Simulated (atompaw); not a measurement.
# Plane-wave convergence, PAW (atompaw) potential for Pa (Z = 91)

Pa, PAW, made with atompaw 4.2.0.5 (LDA (PW92), scalar-relativistic). Core [Xe] 4f14 5d10 6s2, reference 5f2 6p6 6d1 7s2 7p0. Waves: 7s (bound): rc 3.00 bohr; 7s channel at 0.05 Ry: rc 3.00 bohr; 6p (bound): rc 3.00 bohr; 7p (bound, empty): rc 2.95 bohr; 6d (bound): rc 3.00 bohr; 6d channel at 1.35 Ry: rc 3.00 bohr; 5f (bound): rc 1.25 bohr; 5f channel at 0.15 Ry: rc 3.00 bohr. Local part: troulliermartins scheme with l = 4 at -0.5 Ry, radius 2.60 bohr. Core correction: smooth core density matched at 1.95 bohr. Augmentation charge: besselshape compensation charge, radius 2.85 bohr; PAW radius 3.00 bohr; waves and projectors: custom rrkj vanderbiltortho.

The pseudo-atom Hamiltonian at the reference potential is diagonalised in spherical Bessel functions j_l(qr) that vanish at 20 bohr, with q² up to the cutoff. All-electron valence levels (Ry): 7s -0.3175, 6p -1.6557, 7p -0.0909, 6d -0.1839, 5f -0.1836.

Question: How do the lowest levels (Ry) of each channel move with the cutoff, and are there ghosts?

Answer:

| cutoff (Ry) | s #1 | s #2 | s #3 | p #1 | p #2 | p #3 | d #1 | d #2 | f #1 | Σ f·Δε (mRy) |
| --- | --- | --- | --- | --- | --- | --- | --- | --- | --- | --- |
| 8 | -3.8891 | -0.3174 | 0.0009 | -1.6542 | -0.0786 | 0.0556 | -0.1812 | 0.0503 | 0.0946 | 568.7 |
| 18 | -4.0864 | -0.3175 | 0.0009 | -1.6557 | -0.0908 | 0.0513 | -0.1839 | 0.0500 | -0.1172 | 132.9 |
| 35 | -4.0907 | -0.3175 | 0.0009 | -1.6558 | -0.0909 | 0.0513 | -0.1839 | 0.0500 | -0.1604 | 46.3 |
| 60 | -4.0910 | -0.3175 | 0.0009 | -1.6558 | -0.0909 | 0.0513 | -0.1839 | 0.0500 | -0.1673 | 32.4 |
| 100 | -4.0911 | -0.3175 | 0.0009 | -1.6558 | -0.0909 | 0.0513 | -0.1839 | 0.0500 | -0.1827 | 1.8 |
| 160 | -4.0911 | -0.3175 | 0.0009 | -1.6558 | -0.0909 | 0.0513 | -0.1839 | 0.0500 | -0.1834 | 0.2 |
| 400 | -4.0911 | -0.3175 | 0.0009 | -1.6558 | -0.0909 | 0.0513 | -0.1839 | 0.0500 | -0.1835 | 0.0 |

Result: ghost state, extra bound levels that the all-electron valence spectrum of the same l lacks: s at -55.7 eV (a true bound ghost makes a file unfit for plane-wave use); 10 mRy is reached at 80 Ry and 1 mRy at 120 Ry.

Time and hardware: the atompaw run behind this took 9.5 s on one thread (processor not recorded).
